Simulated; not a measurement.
Input (RPA@PBE/cc-pVQZ):

Input:
```yaml
crystal:
  periodic: [false, false, false]
  atoms:
    - {symbol: C, position_ang: [2.63374915, 0.00260165, -0.52504426]}
    - {symbol: C, position_ang: [1.14168075, 0.31489507, -0.63145777]}
    - {symbol: C, position_ang: [0.29658534, -0.38935146, 0.43612118]}
    - {symbol: C, position_ang: [-1.19204730, -0.07325186, 0.33044447]}
    - {symbol: C, position_ang: [-1.61627854, 1.04093550, 1.04788325]}
    - {symbol: C, position_ang: [-1.92059094, -0.91133522, -0.50797020]}
    - {symbol: H, position_ang: [3.03066208, 0.30758182, 0.44875890]}
    - {symbol: H, position_ang: [3.21766414, 0.51515787, -1.29669235]}
    - {symbol: H, position_ang: [2.81880605, -1.07166530, -0.62774749]}
    - {symbol: H, position_ang: [0.76759569, 0.02186269, -1.61597562]}
    - {symbol: H, position_ang: [0.97811399, 1.39235768, -0.54465482]}
    - {symbol: H, position_ang: [0.45122721, -1.47153454, 0.34661841]}
    - {symbol: H, position_ang: [0.66680733, -0.09468878, 1.42555719]}
    - {symbol: H, position_ang: [-2.63923637, 1.39938192, 0.99577957]}
    - {symbol: H, position_ang: [-0.92807053, 1.59275152, 1.67801403]}
    - {symbol: H, position_ang: [-1.44915477, -1.75575468, -0.99785037]}
    - {symbol: H, position_ang: [-2.97300578, -0.74241249, -0.71166741]}
basis:
  gaussian:
    orbitals: cc-pVQZ
hamiltonian:
  xc: pbe
total_charge: -1
magnetization: {spin_polarized: false}
correlation: {method: rpa, electrons: outside_noble_gas}
```

End of the output:

```
integrals: 8.07 GiB planned
3808 factors; integrals over basis functions are off by at most 1.0e-3 eV
0.85 GiB of the device are held for the grids
9.25 GiB of device memory are held for the factors and their scratch space
mean field: 10.59 GiB planned
mean field evaluation 1: about -6376.2215 eV, gradient 8.4e1 eV
mean field evaluation 2: about -6376.2136 eV, gradient 8.4e1 eV
mean field evaluation 4: about -6390.0591 eV, gradient 3.7e1 eV
mean field evaluation 8: about -6394.0485 eV, gradient 4.6e-1 eV
mean field evaluation 16: about -6394.0498 eV, gradient 1.5e-3 eV
mean field evaluation 32: about -6331.1425 eV, gradient 9.7e1 eV
mean field evaluation 64: about -6385.6623 eV, gradient 1.4e1 eV
mean field -6394.04984343 eV, -234.9769977036 hartree, gradient 2.9e-6 eV, S^2 0.000000; 3 other end points of the search recorded, 0 dependent functions left out
6 core orbitals not correlated
reference -6355.54409160 eV, -233.5619374236 hartree; 18, 18 occupied and 636, 636 virtual orbitals, 3808 factors
Total energy: -6406.53943960 eV, -235.4359818971 hartree
```

It need not be the lowest isomer of its formula. Whether it binds its extra electron was not tested at this geometry.
